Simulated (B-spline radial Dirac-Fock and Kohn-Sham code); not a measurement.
# Form factor and incoherent scattering function of Fr²⁴⁺

System: Fr²⁴⁺, [Kr] 4d10 4f14 5s2 5p1.

Input file task.json (cfg lists n, l and occupation; rrms is the nuclear radius in fm):

```json
{"items": [{
  "Z": 87,
  "q": 24,
  "cfg": [[1, 0, 2], [2, 0, 2], [2, 1, 6], [3, 0, 2], [3, 1, 6], [3, 2, 10], [4, 0, 2], [4, 1, 6], [4, 2, 10], [4, 3, 14], [5, 0, 2], [5, 1, 1]],
  "A": 223,
  "rrms": 5.6951,
  "do": ["scatter"],
  "s": [0.0, 0.05, 0.06, 0.08, 0.1, 0.13, 0.16, 0.21, 0.26, 0.34, 0.43, 0.55, 0.7, 0.89, 1.13, 1.44, 1.84, 2.34, 2.99, 3.81, 4.86, 6.2, 7.9],
  "pz": [0, 0.1, 0.2, 0.3, 0.4, 0.5, 0.6, 0.8, 1.0, 1.2, 1.4, 1.6, 1.8, 2.0, 2.5, 3.0, 4.0, 5.0, 7.0, 10.0, 15.0, 20.0, 30.0, 40.0, 60.0, 100.0],
  "hv_scatter": [5000, 8047.8, 17479.3, 50000, 100000, 200000, 500000, 1000000]
}]}
```

Command: `python xray_run.py task.json out`

Method: configuration-average Dirac-Fock orbitals. Computed with an atomic code on a B-spline grid. f₀ is the Fourier transform of the spherical electron density, S the Waller-Hartree incoherent function, and s = sin θ/λ.

| s (Å⁻¹) | f₀ | S |
| --- | --- | --- |
| 0 | 63.000 | 0.000 |
| 0.05 | 62.862 | 0.123 |
| 0.06 | 62.801 | 0.177 |
| 0.08 | 62.648 | 0.312 |
| 0.1 | 62.451 | 0.485 |
| 0.13 | 62.077 | 0.810 |
| 0.16 | 61.611 | 1.208 |
| 0.21 | 60.643 | 2.016 |
| 0.26 | 59.452 | 2.973 |
| 0.34 | 57.151 | 4.719 |
| 0.43 | 54.111 | 6.848 |
| 0.55 | 49.606 | 9.728 |
| 0.7 | 43.769 | 13.186 |
| 0.89 | 36.817 | 17.280 |
| 1.13 | 29.515 | 21.986 |
| 1.44 | 22.785 | 27.239 |
| 1.84 | 17.661 | 32.983 |
| 2.34 | 14.318 | 38.981 |
| 2.99 | 11.431 | 44.627 |
| 3.81 | 8.371 | 49.137 |
| 4.86 | 5.945 | 52.860 |
| 6.2 | 4.637 | 55.925 |
| 7.9 | 3.645 | 58.300 |

f₀ starts at the number of electrons, 63, and has fallen to half at s ≈ 1.06 Å⁻¹. The sum of ⟨r²⟩ over the electrons is 7.512 bohr².
